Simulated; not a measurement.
Isoelectronic series with 16 electrons, all held in the configuration [Ne] 3s2 3p4, which need not be the ground one along the series. Calculated with a radial shooting solver on a logarithmic mesh with Libxc functionals: scalar-relativistic Kohn-Sham, r2SCAN, spin-polarised, spherical densities, finite nucleus; open shells are filled with parallel spins first (spin-orbit coupling, left out, can overturn this in heavy ions); meta-GGA in the generalised Kohn-Sham scheme; Fermi nuclear charge, rms radius of each element as measured or else 0.836 A^(1/3) + 0.57 fm. Total energies (hartree) and mean radii <r> (bohr) (* marks an orbital that is empty in some or all of the ions):

[
 {"ion": "Os60+", "E (hartree)": "-13272.6150", "3d up*": "0.1570", "3p down": "0.1776", "3p up": "0.1774", "3s down": "0.1802"},
 {"ion": "Ir61+", "E (hartree)": "-13668.5166", "3d up*": "0.1545", "3p down": "0.1747", "3p up": "0.1745", "3s down": "0.1771"},
 {"ion": "Pt62+", "E (hartree)": "-14071.6367", "3d up*": "0.1522", "3p down": "0.1720", "3p up": "0.1718", "3s down": "0.1741"},
 {"ion": "Au63+", "E (hartree)": "-14482.1254", "3d up*": "0.1499", "3p down": "0.1693", "3p up": "0.1692", "3s down": "0.1712"},
 {"ion": "Hg64+", "E (hartree)": "-14900.0495", "3d up*": "0.1476", "3p down": "0.1668", "3p up": "0.1666", "3s down": "0.1684"},
 {"ion": "Tl65+", "E (hartree)": "-15325.5636", "3d up*": "0.1455", "3p down": "0.1642", "3p up": "0.1641", "3s down": "0.1656"},
 {"ion": "Pb66+", "E (hartree)": "-15758.7366", "3d up*": "0.1434", "3p down": "0.1618", "3p up": "0.1616", "3s down": "0.1629"},
 {"ion": "Bi67+", "E (hartree)": "-16199.7159", "3d up*": "0.1413", "3p down": "0.1594", "3p up": "0.1592", "3s down": "0.1603"},
 {"ion": "Po68+", "E (hartree)": "-16648.5713", "3d up*": "0.1393", "3p down": "0.1570", "3p up": "0.1569", "3s down": "0.1577"},
 {"ion": "At69+", "E (hartree)": "-17105.6121", "3d up*": "0.1374", "3p down": "0.1548", "3p up": "0.1546", "3s down": "0.1552"},
 {"ion": "Rn70+", "E (hartree)": "-17570.4178", "3d up*": "0.1355", "3p down": "0.1526", "3p up": "0.1524", "3s down": "0.1528"},
 {"ion": "Fr71+", "E (hartree)": "-18043.8814", "3d up*": "0.1336", "3p down": "0.1504", "3p up": "0.1503", "3s down": "0.1504"},
 {"ion": "Ra72+", "E (hartree)": "-18525.7458", "3d up*": "0.1318", "3p down": "0.1483", "3p up": "0.1482", "3s down": "0.1480"},
 {"ion": "Ac73+", "E (hartree)": "-19016.4695", "3d up*": "0.1301", "3p down": "0.1462", "3p up": "0.1461", "3s down": "0.1457"},
 {"ion": "Th74+", "E (hartree)": "-19515.4025", "3d up*": "0.1284", "3p down": "0.1442", "3p up": "0.1441", "3s down": "0.1434"},
 {"ion": "Pa75+", "E (hartree)": "-20023.9910", "3d up*": "0.1267", "3p down": "0.1422", "3p up": "0.1421", "3s down": "0.1412"},
 {"ion": "U76+", "E (hartree)": "-20540.6968", "3d up*": "0.1251", "3p down": "0.1403", "3p up": "0.1402", "3s down": "0.1390"},
 {"ion": "Np77+", "E (hartree)": "-21067.8587", "3d up*": "0.1235", "3p down": "0.1384", "3p up": "0.1383", "3s down": "0.1369"}
]

Cost: 18 timed runs behind this took 0.11 to 0.12 s of wall time each (median 0.11 s), on one thread (processor not recorded).
